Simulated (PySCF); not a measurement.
CH5ClO3Si. Atoms are numbered in the order given.

```xyz
11

C      2.3643    -0.4206     0.1369
O      1.1180    -0.9290    -0.2968
Si    -0.3518    -0.3125     0.0689
O     -0.6223    -0.4647     1.6803
O     -1.5263    -1.1039    -0.7605
Cl    -0.3633     1.7017    -0.4602
H      2.4803    -0.5282     1.2290
H      3.1635    -0.9912    -0.3590
H      2.4763     0.6459    -0.1253
H     -1.4541    -0.1266     2.0316
H     -1.5050    -1.0491    -1.7231
```
Charge 0, spin multiplicity 1.

Geometry optimised at B3LYP-D3(BJ)/def2-SVP. Other conformers were not sampled.

Level of theory: PBE0/def2-TZVP (PySCF).

ESP charges are fitted to the potential on shells at 1.4 to 2.0 van der Waals radii. Atomic charges (e):

| atom | Mulliken | Löwdin | meta-Löwdin | ESP fit | IAO |
|---|---|---|---|---|---|
| C1 | -0.22 | -0.36 | -0.12 | -0.35 | -0.20 |
| O2 | -0.32 | 0.09 | -0.62 | -0.19 | -0.65 |
| Si3 | 0.75 | -0.46 | 1.48 | 0.55 | 1.60 |
| O4 | -0.51 | -0.09 | -0.75 | -0.55 | -0.80 |
| O5 | -0.50 | -0.09 | -0.75 | -0.56 | -0.80 |
| Cl6 | -0.27 | 0.20 | -0.34 | -0.20 | -0.36 |
| H7 | 0.13 | 0.11 | 0.11 | 0.17 | 0.14 |
| H8 | 0.13 | 0.11 | 0.13 | 0.15 | 0.16 |
| H9 | 0.13 | 0.11 | 0.11 | 0.13 | 0.14 |
| H10 | 0.33 | 0.19 | 0.37 | 0.43 | 0.39 |
| H11 | 0.33 | 0.19 | 0.37 | 0.41 | 0.39 |

Computed Mayer and Wiberg (Löwdin basis) orders of the bonds:
```json
[
 {"bond": "C1–O2", "Mayer": "0.94", "Wiberg": "1.50"},
 {"bond": "O2–Si3", "Mayer": "1.23", "Wiberg": "1.57"},
 {"bond": "Si3–O4", "Mayer": "1.25", "Wiberg": "1.69"},
 {"bond": "Si3–O5", "Mayer": "1.26", "Wiberg": "1.69"},
 {"bond": "Si3–Cl6", "Mayer": "1.09", "Wiberg": "1.72"},
 {"bond": "C1–H7", "Mayer": "0.97", "Wiberg": "0.94"},
 {"bond": "C1–H8", "Mayer": "0.97", "Wiberg": "0.94"},
 {"bond": "C1–H9", "Mayer": "0.97", "Wiberg": "0.94"},
 {"bond": "O4–H10", "Mayer": "0.87", "Wiberg": "1.01"},
 {"bond": "O5–H11", "Mayer": "0.87", "Wiberg": "1.01"}
]
```
